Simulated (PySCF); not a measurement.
Results of a calculation; reference values are marked as such.
**CH11GeN2Si2**

The system: CH11GeN2Si2, a small molecule (built as: Ge site whose three back bonds go to CH3, H, N(SiH3)2; end group NH); neutral, doublet. The structure, one conformer, was relaxed in the gas phase by PBE0-D3(BJ)/def2-SVP. No frequency run checks that it is a minimum.

SMILES: [CH3][GeH]([NH])[N]([SiH3])[SiH3]

```tsv
atom	x (Å)	y (Å)	z (Å)
Ge1	1.018	-0.815	-0.082
C2	2.069	0.380	-1.198
N3	-0.699	-0.114	0.110
Si4	-0.900	1.620	0.208
Si5	-2.093	-1.156	0.292
N6	1.916	-0.996	1.539
H7	0.877	-2.229	-0.670
H8	1.599	0.483	-2.186
H9	3.082	-0.029	-1.320
H10	2.151	1.374	-0.734
H11	-2.234	1.915	0.815
H12	-0.825	2.288	-1.129
H13	0.168	2.218	1.071
H14	-3.227	-0.673	-0.558
H15	-2.585	-1.214	1.705
H16	-1.713	-2.537	-0.131
H17	1.383	-0.524	2.285
```

EPR values by unrestricted B3LYP, IGLO-III on C N Si, def2-TZVP-core on Ge, pcH-1 on H (-core: s and p functions uncontracted, three tight s functions added).

Problem. Predict g and the largest hyperfine couplings. Where does the spin sit?

Solution. g = 2.0024, 2.0031, 2.0084. The spin sits on N6 (102 %, bonded to 1 Ge + 1 H) by Mulliken populations.
| atom | isotope | isotropic (MHz) | dipolar, principal values (MHz) |
| --- | --- | --- | --- |
| N6 | 14N | 27.2 | -42.2, -40.7, 82.8 |
| H17 | 1H | -57.5 | -51.4, -8.2, 59.6 |
| H7 | 1H | 53.7 | -3.3, -2.8, 6.1 |
| C2 | 13C | 26.6 | -3.8, -3.5, 7.3 |
| Ge1 | 73Ge | 21.6 | -0.8, -0.1, 0.9 |
| H8 | 1H | 7.7 | -2.5, -1.1, 3.6 |

Problem. How do the isotropic couplings move with BHandHLYP?

Solution. N6 27.2 to 36.7 MHz, H17 -57.5 to -66.4 MHz, H7 53.7 to 42.8 MHz, C2 26.6 to 23.8 MHz.

Hyperfine couplings lack scalar relativity, which matters from Cu on.

Run times: of two timed runs behind this (inputs of 17 atoms), the shorter took 4.4 min of wall time and the longer 5 min, on one thread of Arm Neoverse V2. The hosts were shared, so the times are rough.
